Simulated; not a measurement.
Geometry optimisation of InMe2(TeMe) (C3H9InTe).

```yaml
crystal:
  periodic: [false, false, false]
  atoms:
    - {symbol: In, position_ang: [0.074740, 0.264240, -0.734740]}
    - {symbol: C, position_ang: [2.306060, 0.136510, -0.494620]}
    - {symbol: H, position_ang: [2.604880, 0.649180, 0.419120]}
    - {symbol: H, position_ang: [2.788960, 0.623470, -1.341420]}
    - {symbol: H, position_ang: [2.629570, -0.902640, -0.448800]}
    - {symbol: C, position_ang: [-1.044890, 2.212280, -0.714320]}
    - {symbol: H, position_ang: [-0.681310, 2.869020, -1.503270]}
    - {symbol: H, position_ang: [-0.888170, 2.700530, 0.247510]}
    - {symbol: H, position_ang: [-2.110050, 2.032130, -0.856270]}
    - {symbol: Te, position_ang: [-1.375110, -2.081550, -0.862840]}
    - {symbol: C, position_ang: [-1.106720, -2.117090, 1.298830]}
    - {symbol: H, position_ang: [-0.052230, -2.082530, 1.552520]}
    - {symbol: H, position_ang: [-1.532880, -3.031340, 1.685090]}
    - {symbol: H, position_ang: [-1.612860, -1.272210, 1.753210]}
basis:
  gaussian: {orbitals: def2-SVP}
hamiltonian: {xc: pbe, dispersion: d4}
scf: {lower_state_search: "off"}
output: {orbitals: {seedname: orbitals}}
relax: {f_tol: 0.02, max_steps: 100}
```

```sh
$ dft run in.yaml --threads 2 --pin off --events-out ev --progress --plain --max-ram 32768MiB --backend cpu
```

Output, abridged:

```
Functional definition: PBE
mean field -15717.70176609 eV, -577.6148860629 hartree, gradient 1.5e-6 eV, S^2 0.000000; 0 other end points of the search recorded, 0 dependent functions left out
relax step   1: F+E_penalty+E_count = -15718.01082813 eV  Δ(F+E_penalty+E_count) = +0.000e0 eV  max|allowed force component| = 9.599e-1 eV/Å  Δτ_max = 0.0000 Å  (20 SCF iters, accepted)
mean field -15717.78055660 eV, -577.6177815609 hartree, gradient 2.1e-6 eV, S^2 0.000000; 0 other end points of the search recorded, 0 dependent functions left out
relax step   2: F+E_penalty+E_count = -15718.08449709 eV  Δ(F+E_penalty+E_count) = -7.367e-2 eV  max|allowed force component| = 5.498e-1 eV/Å  Δτ_max = 0.1945 Å  (19 SCF iters, accepted)
mean field -15717.81830813 eV, -577.6191689037 hartree, gradient 1.5e-6 eV, S^2 0.000000; 0 other end points of the search recorded, 0 dependent functions left out
relax step   3: F+E_penalty+E_count = -15718.12741907 eV  Δ(F+E_penalty+E_count) = -4.292e-2 eV  max|allowed force component| = 1.478e-1 eV/Å  Δτ_max = 0.0824 Å  (19 SCF iters, accepted)
mean field -15717.84129691 eV, -577.6200137259 hartree, gradient 2.0e-6 eV, S^2 0.000000; 0 other end points of the search recorded, 0 dependent functions left out
relax step   4: F+E_penalty+E_count = -15718.15270540 eV  Δ(F+E_penalty+E_count) = -2.529e-2 eV  max|allowed force component| = 2.585e-1 eV/Å  Δτ_max = 0.1626 Å  (19 SCF iters, accepted)
mean field -15717.87513478 eV, -577.6212572449 hartree, gradient 1.9e-6 eV, S^2 0.000000; 0 other end points of the search recorded, 0 dependent functions left out
relax step   5: F+E_penalty+E_count = -15718.18530570 eV  Δ(F+E_penalty+E_count) = -3.260e-2 eV  max|allowed force component| = 3.341e-1 eV/Å  Δτ_max = 0.1911 Å  (20 SCF iters, accepted)
mean field -15717.91036155 eV, -577.6225518047 hartree, gradient 1.5e-6 eV, S^2 0.000000; 0 other end points of the search recorded, 0 dependent functions left out
relax step   6: F+E_penalty+E_count = -15718.22016861 eV  Δ(F+E_penalty+E_count) = -3.486e-2 eV  max|allowed force component| = 4.559e-1 eV/Å  Δτ_max = 0.1952 Å  (20 SCF iters, accepted)
mean field -15717.95974224 eV, -577.6243665117 hartree, gradient 1.0e-6 eV, S^2 0.000000; 0 other end points of the search recorded, 0 dependent functions left out
relax step   7: F+E_penalty+E_count = -15718.26930247 eV  Δ(F+E_penalty+E_count) = -4.913e-2 eV  max|allowed force component| = 4.487e-1 eV/Å  Δτ_max = 0.1948 Å  (20 SCF iters, accepted)
mean field -15718.00650603 eV, -577.6260850492 hartree, gradient 7.6e-7 eV, S^2 0.000000; 0 other end points of the search recorded, 0 dependent functions left out
relax step   8: F+E_penalty+E_count = -15718.31705343 eV  Δ(F+E_penalty+E_count) = -4.775e-2 eV  max|allowed force component| = 3.215e-1 eV/Å  Δτ_max = 0.1945 Å  (20 SCF iters, accepted)
mean field -15718.03502344 eV, -577.6271330446 hartree, gradient 1.3e-6 eV, S^2 0.000000; 0 other end points of the search recorded, 0 dependent functions left out
relax step   9: F+E_penalty+E_count = -15718.34669700 eV  Δ(F+E_penalty+E_count) = -2.964e-2 eV  max|allowed force component| = 2.450e-1 eV/Å  Δτ_max = 0.1922 Å  (20 SCF iters, accepted)
mean field -15718.06805814 eV, -577.6283470475 hartree, gradient 8.4e-7 eV, S^2 0.000000; 0 other end points of the search recorded, 0 dependent functions left out
relax step  10: F+E_penalty+E_count = -15718.38285795 eV  Δ(F+E_penalty+E_count) = -3.616e-2 eV  max|allowed force component| = 1.816e-1 eV/Å  Δτ_max = 0.2000 Å  (19 SCF iters, accepted)
mean field -15718.09146331 eV, -577.6292071715 hartree, gradient 2.8e-6 eV, S^2 0.000000; 0 other end points of the search recorded, 0 dependent functions left out
relax step  11: F+E_penalty+E_count = -15718.40486090 eV  Δ(F+E_penalty+E_count) = -2.200e-2 eV  max|allowed force component| = 1.062e-1 eV/Å  Δτ_max = 0.2000 Å  (19 SCF iters, accepted)
mean field -15718.10659167 eV, -577.6297631287 hartree, gradient 2.8e-6 eV, S^2 0.000000; 0 other end points of the search recorded, 0 dependent functions left out
relax step  12: F+E_penalty+E_count = -15718.41919949 eV  Δ(F+E_penalty+E_count) = -1.434e-2 eV  max|allowed force component| = 2.437e-2 eV/Å  Δτ_max = 0.2000 Å  (19 SCF iters, accepted)
mean field -15718.11048928 eV, -577.6299063631 hartree, gradient 1.4e-6 eV, S^2 0.000000; 0 other end points of the search recorded, 0 dependent functions left out
relax step  13: F+E_penalty+E_count = -15718.42181008 eV  Δ(F+E_penalty+E_count) = -2.611e-3 eV  max|allowed force component| = 8.951e-2 eV/Å  Δτ_max = 0.1443 Å  (19 SCF iters, accepted)
mean field -15718.11121709 eV, -577.6299331098 hartree, gradient 2.5e-6 eV, S^2 0.000000; 0 other end points of the search recorded, 0 dependent functions left out
relax step  14: F+E_penalty+E_count = -15718.42293831 eV  Δ(F+E_penalty+E_count) = -1.128e-3 eV  max|allowed force component| = 1.281e-1 eV/Å  Δτ_max = 0.0939 Å  (19 SCF iters, accepted)
mean field -15718.11309018 eV, -577.6300019444 hartree, gradient 1.9e-6 eV, S^2 0.000000; 0 other end points of the search recorded, 0 dependent functions left out
relax step  15: F+E_penalty+E_count = -15718.42475192 eV  Δ(F+E_penalty+E_count) = -1.814e-3 eV  max|allowed force component| = 5.067e-2 eV/Å  Δτ_max = 0.0284 Å  (20 SCF iters, accepted)
mean field -15718.11313000 eV, -577.6300034077 hartree, gradient 1.9e-6 eV, S^2 0.000000; 0 other end points of the search recorded, 0 dependent functions left out
relax step  16: F+E_penalty+E_count = -15718.42475651 eV  Δ(F+E_penalty+E_count) = -4.595e-6 eV  max|allowed force component| = 4.707e-2 eV/Å  Δτ_max = 0.0209 Å  (20 SCF iters, accepted)
mean field -15718.11331320 eV, -577.6300101403 hartree, gradient 1.9e-6 eV, S^2 0.000000; 0 other end points of the search recorded, 0 dependent functions left out
relax step  17: F+E_penalty+E_count = -15718.42511741 eV  Δ(F+E_penalty+E_count) = -3.609e-4 eV  max|allowed force component| = 2.212e-2 eV/Å  Δτ_max = 0.0150 Å  (20 SCF iters, accepted)
mean field -15718.11357392 eV, -577.6300197216 hartree, gradient 1.9e-6 eV, S^2 0.000000; 0 other end points of the search recorded, 0 dependent functions left out
relax step  18: F+E_penalty+E_count = -15718.42523616 eV  Δ(F+E_penalty+E_count) = -1.188e-4 eV  max|allowed force component| = 1.818e-2 eV/Å  Δτ_max = 0.0210 Å  (20 SCF iters, accepted)
Total energy: -15718.42528389 eV, -577.6414748515 hartree
Atom 0 at    -0.191634     0.709836    -0.362144 Å, force     0.007891    -0.013025     0.002632 eV/Å
Atom 1 at     1.901127     0.134297    -0.084534 Å, force    -0.017647     0.014956    -0.000893 eV/Å
Atom 2 at     2.340969     0.754470     0.721856 Å, force     0.004269    -0.000125     0.001652 eV/Å
Atom 3 at     2.463755     0.320208    -1.020298 Å, force     0.005867    -0.001223    -0.001509 eV/Å
Atom 4 at     1.989931    -0.932434     0.193652 Å, force     0.000434    -0.006931     0.000645 eV/Å
Atom 5 at    -0.955502     2.564273    -1.228216 Å, force    -0.005403     0.018179    -0.001634 eV/Å
Atom 6 at    -0.275656     2.927964    -2.023209 Å, force    -0.002262    -0.001782     0.001532 eV/Å
Atom 7 at    -1.016085     3.334538    -0.433106 Å, force     0.005158    -0.004056    -0.001737 eV/Å
Atom 8 at    -1.967240     2.407907    -1.647997 Å, force     0.003687    -0.006222     0.000051 eV/Å
Atom 9 at    -2.091342    -1.080307     0.468212 Å, force    -0.004962     0.001594    -0.000848 eV/Å
Atom 10 at    -0.711886    -2.593907     1.259143 Å, force     0.003237    -0.009167     0.004739 eV/Å
Atom 11 at     0.252741    -2.543197     0.724126 Å, force     0.000983     0.003676    -0.001469 eV/Å
Atom 12 at    -1.177704    -3.582109     1.092903 Å, force    -0.002902     0.001180    -0.000046 eV/Å
Atom 13 at    -0.561483    -2.421539     2.339613 Å, force     0.001650     0.002946    -0.003115 eV/Å
Dipole moment:     0.342141     0.097821    -0.027653 e Å
Checks for a lower state left out: stability, starts, cluster_reference, orbital_swaps, neighbouring_geometries, increment
```

It took 38 s on 2 threads of AMD EPYC 7R13 on a shared host.

In the def2 sets In, Te take a core potential; there is no spin–orbit coupling.
